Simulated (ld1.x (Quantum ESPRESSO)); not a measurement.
**Building the PAW potential for radon (BP86, scalar-relativistic).**

```json
{
  "Element": "Rn (Z = 86)",
  "Generator": "ld1.x (Quantum ESPRESSO) 7.5",
  "Type": "PAW",
  "Functional": "BP86",
  "Relativity": "scalar-relativistic",
  "Frozen core": "[Xe] 4f14",
  "Valence charge": "18",
  "Reference configuration": "5d10 6s2 6p6",
  "Partial waves": "6s (bound): rcut 1.60, rcutus 1.80 bohr; 6s channel at -1.2 Ry: rcut 1.60, rcutus 1.80 bohr; 6p (bound): rcut 1.45, rcutus 2.00 bohr; 6p channel at 0.05 Ry: rcut 1.45, rcutus 2.00 bohr; 5d (bound): rcut 1.05, rcutus 1.15 bohr; 5d channel at 0.8 Ry: rcut 1.05, rcutus 1.15 bohr",
  "Local potential": "all-electron potential smoothed inside 1.20 bohr (lloc = -1)",
  "Core correction": "Bessel-smoothed model core inside 0.75 bohr",
  "Augmentation charge": "BESSEL, radius 1.15 bohr"
}
```

All-electron outer shells of the reference configuration (BP86, scalar-relativistic, ld1.x):

```
shell  level (eV)  outermost node (bohr)  outermost maximum (bohr)
   5s     -201.80                   0.42                      0.72
   5p     -127.89                   0.45                      0.81
   5d      -46.36                   0.48                      0.94
   6s      -22.02                   0.90                      1.64
   6p       -7.83                   1.04                      2.06
```

Question: Does the generator finish with these settings?

Answer: No. ld1.x (Quantum ESPRESSO) 7.5 stopped with "new_paw_hamiltonian: negative rho": the spherical valence density built from the smooth waves and the augmentation charge turned negative at some radius.

Timing: the calculation behind this lasted 0.18 s of wall time on one thread (processor not recorded).
